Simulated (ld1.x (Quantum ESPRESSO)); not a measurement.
Scattering properties, PAW potential for ytterbium

ld1.x (Quantum ESPRESSO) 7.5 input, shortened:

```
&input
   title='Yb', zed=70., rel=0, dft='PZ', iswitch=3,
   config='[Xe] 4f14 5d0 6s0 6p0'
 /
 &inputp
   pseudotype=3, lpaw=.true., tm=.true., lloc=-1, rcloc=1.70,
   nlcc=.true.,
   which_augfun='PSQ', rmatch_augfun_nc=.true.
 /
8
5S  1  0   2.00   0.00  1.70  2.10  0.0
6S  2  0   0.00   0.00  1.70  2.10  0.0
5P  2  1   6.00   0.00  2.15  2.60  0.0
6P  3  1   0.00   0.00  2.15  2.60  0.0
4D  3  2  10.00   0.00  0.80  1.10  0.0
5D  4  2   0.00   0.00  0.80  1.10  0.0
4F  4  3  14.00   0.00  1.30  1.35  0.0
4F  4  3   0.00  -1.05  1.30  1.35  0.0
 &test
   configts(1)='4d10 4f14 5s2 5p6 5d0 6s0 6p0'
 /
```

The phase is arctan(r·u′/u) with u = r·R(r), unwrapped; energies in Ry, scanned from -16 to 5 Ry. A pole is an energy at which the radial function vanishes at the test radius. The pseudo phase is shifted by a multiple of π to meet the all-electron one at the reference energy, and phase errors are pseudo minus all-electron; the curves can meet again beyond the range given. Levels narrower than the energy grid can be missing from the lists of poles.

| channel | radius (bohr) | reference energy (Ry) | poles, all-electron | poles, pseudo | unbroken range about the reference energy with phases within 0.05 rad | phase error 1 Ry above the reference energy (rad) |
| --- | --- | --- | --- | --- | --- | --- |
| s | 2.84 | -1.02 | -4.34, 1.85 | -4.34, 1.86 | the whole range | +0.000 |
| p | 2.84 | -0.73 | -2.81, 2.98 | -4.40, -2.81, 2.40 | -3.1 to 0.0 | -0.083 |
| d | 2.84 | -1.03 | -0.34 | -0.33 | below 1.6 | +0.002 |
| f | 2.84 | -1.61 | -1.58, 2.63 | -1.58, 2.64 | below 4.9 | +0.000 |

The ghost test of this file was not conclusive. Its overlap operator is not positive definite in a basis up to 400 Ry (lowest eigenvalue p -0.31), so the file is unfit for use: the generalised eigenproblem breaks down once the basis is large enough, and its test numbers describe a broken file.

Phases in the f channel:

```
E (Ry)  all-electron  pseudo
-16.00         1.482   1.482
-15.04         1.479   1.479
-14.08         1.476   1.476
-13.12         1.473   1.473
-12.16         1.469   1.469
-11.20         1.465   1.465
-10.24         1.460   1.460
 -9.28         1.454   1.454
 -8.32         1.447   1.447
 -7.36         1.439   1.439
 -6.40         1.429   1.429
 -5.44         1.417   1.417
 -4.48         1.401   1.401
 -3.52         1.378   1.378
 -2.56         1.341   1.341
 -1.60        -1.460  -1.460
 -0.64        -1.968  -1.968
  0.32        -2.556  -2.556
  1.28        -4.325  -4.324
  2.24        -4.653  -4.652
  3.20        -4.783  -4.781
  4.16        -4.931  -4.923
```

Time and hardware: the calculation behind this took 1.4 s on one thread (processor not recorded).
